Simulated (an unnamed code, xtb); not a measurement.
# C3H7BN2Si: 12 structures ranked

12 gas-phase structures of C3H7BN2Si, from a drawn sample of its isomers (lower ones may exist). Each was relaxed with GFN2-xTB:

A. `Bc1ccn([SiH3])n1`, a singlet
B. `Bc1cc([SiH3])[nH]n1`, a singlet
C. `Bc1cnn([SiH3])c1`, a singlet
D. `Bn1nccc1[SiH3]`, a singlet
E. `Bc1ccnn1[SiH3]`, a singlet
F. `Bn1ccc([SiH3])n1`, a singlet
G. `Bc1cn[nH]c1[SiH3]`, a singlet
H. `Bc1cc([SiH3])n[nH]1`, a singlet
I. `Bc1c[nH]nc1[SiH3]`, a singlet
J. `Bc1[nH]ncc1[SiH3]`, a singlet
K. `Bc1n[nH]cc1[SiH3]`, a singlet
L. `Bn1cc([SiH3])cn1`, a singlet

Estimate their order in r2SCAN-D4/def2-SVP energy at these geometries, lowest first.

Calculated order at r2SCAN-D4/def2-SVP: L (0.0), D (0.1), F (8.3), E (31.4), C (33.5), A (49.1), J (50.7), G (56.5), H (58.5), I (63.4), K (68.9), B (72.0) kJ/mol. Less than 1 kcal/mol parts L and D; E and C; A and J; G and H; K and B, so the order within those pairs means little.

Energies above the lowest of each column, in kJ/mol; the last columns are at PBE-D3(BJ)/def2-SVP geometries and were run for some of them only (a dash: not run or not comparable):

| structure | GFN2-xTB | HF/STO-3G | r2SCAN-D4/def2-SVP | PBE-D3(BJ)/def2-SVP | CCSD(T)/def2-SVP + ΔMP2/def2-TZVPP |
| --- | --- | --- | --- | --- | --- |
| L | 1.9 | 0.0 | 0.0 | 0.0 | 0.0 |
| D | 0.0 | 0.9 | 0.1 | 0.4 | 1.8 |
| F | 6.9 | 0.6 | 8.3 | 8.2 | 9.6 |
| E | 0.0 | 43.1 | 31.4 | 30.8 | 32.0 |
| C | 4.8 | 37.8 | 33.5 | 31.9 | 26.7 |
| A | 16.0 | 51.5 | 49.1 | 46.8 | 43.7 |
| J | 83.3 | 102.6 | 50.7 | – | – |
| G | 87.3 | 99.0 | 56.5 | – | – |
| H | 89.0 | 102.1 | 58.5 | – | – |
| I | 96.4 | 104.3 | 63.4 | – | – |
| K | 101.3 | 116.6 | 68.9 | – | – |
| B | 98.8 | 112.0 | 72.0 | – | – |

CCSD(T)/def2-SVP + ΔMP2/def2-TZVPP puts L lowest of those it was run on, with D within 1 kcal/mol; GFN2-xTB picks E. CCSD(T)/def2-SVP + ΔMP2/def2-TZVPP orders those it was run on as L (0.0), D (1.8), F (9.6), C (26.7), E (32.0), A (43.7) kJ/mol. Less than 1 kcal/mol parts L and D, so the order within that pair means little. Flexible structures stand in one conformer each, not always the lowest. Frequencies (GFN2-xTB) were run for A, C, D, E, F, L alone. ΔMP2 is the change of the MP2 energy from the smaller to the larger basis.

Over these structures GFN2-xTB departs from r2SCAN-D4/def2-SVP by 23.3 kJ/mol on average once a common shift is removed. The r2SCAN-D4/def2-SVP energy: about 3.9 s on a shared host (unnamed code).

Hardware used for the timed runs behind this: 2 threads of AMD EPYC 7R43 (Zen 3). The machines were shared, and the unnamed code was a development build.
